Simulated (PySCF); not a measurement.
# Löwdin shares of the frontier orbitals

Species: CH15N2OPSi4.
Cartesian coordinates in Å at the PBE0-D3(BJ)/def2-SVP level; atoms count from 1:
```
atom  x, y, z in Å
C1    -0.3652   -2.8086    0.7317
N2    -0.4749   -1.8335   -0.3268
Si3   -0.6806   -0.1437   -0.0833
P4    -2.2348    0.5475    1.4066
O5    -1.1299    0.4340   -1.5718
Si6   -0.9333    1.8231   -2.4661
N7     0.8578    0.4972    0.4255
Si8    2.2581   -0.3944   -0.1744
Si9    0.9805    1.9865    1.3484
H10    0.2578   -3.6642    0.4240
H11    0.1317   -2.3578    1.6050
H12   -1.3400   -3.2033    1.0762
H13   -0.8353   -2.1960   -1.2034
H14   -3.2391   -0.2980    0.8436
H15   -1.8349   -0.4086    2.3910
H16   -1.4066    1.5441   -3.8509
H17    0.5048    2.2264   -2.4993
H18   -1.7383    2.9342   -1.8767
H19    2.4613   -1.6902    0.5403
H20    3.4614    0.4580    0.0677
H21    2.1502   -0.6556   -1.6401
H22    0.4598    1.8118    2.7394
H23    2.4149    2.3897    1.4178
H24    0.1937    3.0779    0.6952
```

Theory: TDDFT PBE0/def2-SVPD, vertical, gas phase, core orbitals frozen in the response in PySCF 2.14.0, density-fitted response routines.

Frontier orbitals with the atoms that hold most of them (Löwdin shares over 4%, at most four atoms; ? is withheld):

```tsv
orbital	ε (eV)	atoms
HOMO-3	-8.69	O5 25%, P4 23%, Si6 10%, H18 8%
HOMO-2	-8.01	P4 36%, N2 17%, Si3 10%, O5 6%
HOMO-1	-7.71	N7 43%, Si8 10%, Si9 9%, H19 7%
HOMO	?	?
LUMO	-0.19	?
LUMO+1	0.05	P4 23%, Si9 13%, H14 8%, Si6 7%
LUMO+2	0.34	Si9 12%, Si8 12%, Si6 9%, C1 7%
```

(1) Which atoms hold the LUMO, and with what shares?

(2) Give the leading atoms of the HOMO.

(3) What is the HOMO energy, and the HOMO–LUMO gap?

Results:

(1) Si6 (bonded to O and 3 H) 14%; Si9 (bonded to N and 3 H) 10%; Si8 (bonded to N and 3 H) 9%; Si3 (bonded to 2 N, O and P) 8%.

(2) N2 (bonded to C, Si and H) 38%; P4 (bonded to Si and 2 H) 27%; C1 (bonded to N and 3 H) 6%; Si3 (bonded to 2 N, O and P) 6%.

(3) ε(HOMO) = -6.84 eV; the gap is 6.65 eV (0.2444 hartree).

Q: The HOMO–LUMO gap is 6.65 eV. Where does the response calculation put the lowest singlet, and from which orbitals?

A: S1 is at 5.68 eV (f = 0.0037), 0.97 eV below the gap, made of HOMO→LUMO (96%). 

Q: One configuration dominates each of S1, S2, S4 and S7. Which, and how do the shares of the two leading atoms of either orbital change from the occupied to the empty one?

A: 
- S1 (5.68 eV, f 0.0037), HOMO→LUMO (96%): N2 38% → at most 8%, P4 27% → at most 8%, Si6 at most 6% → 14%, Si9 at most 6% → 10%
- S2 (5.76 eV, f 0.0010), HOMO→LUMO+1 (92%): N2 38% → at most 8%, P4 27% → 23%, Si9 at most 6% → 13%
- S4 (6.32 eV, f 0.0032), HOMO-1→LUMO (73%): N7 43% → at most 8%, Si8 10% → 9%, Si6 at most 7% → 14%, Si9 9% → 10%
- S7 (6.66 eV, f 0.0088), HOMO-1→LUMO+1 (82%): N7 43% → at most 8%, Si8 10% → at most 8%, P4 at most 7% → 23%, Si9 9% → 13%

Time: 17 min (with the writing of density and orbital grids); peak memory 1.6 GiB. Hardware: one thread of an Intel Xeon Platinum 8488C (shared host).

One conformer stands for the species.
